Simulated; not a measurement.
Worked example: the step energy

An elementary step of CH3BF2O, singlet (BHF₂ ([F][BH][F]) + CH₂O ([CH2][O]) → CH₃BF₂O ([CH3][O][B]([F])[F]); B–H broken or loosened, B–O, H–C formed or tightened). “Start” and “end” are the PBE0-D4/def2-TZVP structures reached by relaxing down either side of its saddle point, with the molecules still in contact.

Basis: def2-TZVPP and def2-QZVPP; cores frozen in the correlated methods.

Energies in eV:

| quantity | end | start |
| --- | --- | --- |
| Hartree–Fock, triple zeta (X = 3) | -9207.45916 | -9205.22380 |
| Hartree–Fock, quadruple zeta (X = 4) | -9207.88533 | -9205.63889 |
| MP2 correlation, X = 3 | -27.04233 | -27.12937 |
| MP2 correlation, X = 4 | -29.36202 | -29.43160 |
| CCSD(T) correlation, X = 3 | -28.39484 | -28.53957 |

(1) Work out the step energy at the basis limit: extrapolate Hartree–Fock as E(X) = E∞ + A exp(−7.88 √X) and the MP2 correlation as E(X) = E∞ + B X^−2.97 (the exponents that Neese and Valeev fitted for def2-TZVPP and QZVPP), then add CCSD(T) − MP2 in triple zeta.

T1 diagnostic: at most 0.016.

Answers

(1) Each step is linear, so take the differences first (end − start): Hartree–Fock -2.23536 (X = 3) and -2.24644 (X = 4); MP2 correlation 0.08704 and 0.06958; CCSD(T) correlation 0.14473.
Two points give E∞ = E(4) + w [E(4) − E(3)], with w = 1/(exp(7.88 (2 − √3)) − 1) = 0.1377 for Hartree–Fock and w = 1/((4/3)^2.97 − 1) = 0.7407 for the correlation.
Hartree–Fock: -2.24644 + 0.1377 × (-0.01108) = -2.2480 eV.
MP2 correlation: 0.06958 + 0.7407 × (-0.01746) = 0.0566 eV.
CCSD(T) − MP2: 0.14473 − 0.08704 = 0.0577 eV.
Sum: -2.2480 + 0.0566 + 0.0577 = -2.1337 eV, or -49.20 kcal/mol. Plain CCSD(T) in triple zeta gives -2.0906 eV, so the larger basis shifts the result by -0.0431 eV.

Labels in which every atom is bracketed show which atoms are joined, not bond orders.

For scale, one of the runs: CCSD(T)/def2-TZVPP, 197 basis functions (an equivalent command: `dft run in.yaml --threads 4`). Hardware: 4 CPU threads, shared host. Wall time 64 s; peak host memory 2.6 GiB.
